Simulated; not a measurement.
The numbers below are computed, except where a source is named.
Q: Coulomb parameter of the 5f shell of the einsteinium ion Es2+ in the model configuration [Rn] 5f9.5 6d1.5, as a second difference U = [E(n + 0.5) + E(n - 0.5) - 2 E(n)] / (0.5)^2 with all orbitals relaxed. "Bare": the charge of the atom changes with n. "Screened": the 6d shell takes up the change at fixed total charge, which measures U(5f,5f) + U(6d,6d) - 2 U(5f,6d). Level of theory: scalar-relativistic Kohn-Sham, SCAN, spin-unpolarised, spherical densities, finite nucleus; meta-GGA in the generalised Kohn-Sham scheme; Fermi nuclear charge, rms radius 5.85 fm (estimated from 0.836 A^(1/3) + 0.57 fm) (a radial shooting solver on a logarithmic mesh with Libxc functionals). Estimate both.

A: U(bare) = 14.438 eV, U(screened by 6d) = 3.072 eV, against the Slater integral F0(5f,5f) = 22.880 eV with frozen orbitals.

Run times: 5 timed runs behind this took 0.16 to 0.18 s of wall time each (median 0.17 s), on one thread (processor not recorded).
